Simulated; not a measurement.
Input:

Input:
```yaml
crystal:
  periodic: [false, false, false]
  atoms:
    - {symbol: O, position_ang: [0.25400641, 0.26960197, 0.01038281]}
    - {symbol: H, position_ang: [-0.60530210, -0.16674528, -0.00407789]}
    - {symbol: H, position_ang: [0.89953523, -0.44384545, -0.02398374]}
    - {symbol: H, position_ang: [-2.32628439, -1.54622504, -0.05500082]}
basis:
  gaussian:
    orbitals: def2-TZVPD
hamiltonian:
  xc: {name: PBE0}
total_charge: 1
magnetization: {spin_polarized: true, initial_magnetization: 2}
```

Q: Predict the final energy.

A: -76.42491 Eh (PBE0/def2-TZVPD). The basis has 67 functions.

This state (charge 1, triplet) is run at the relaxed geometry of the species with charge 0 and multiplicity 2.
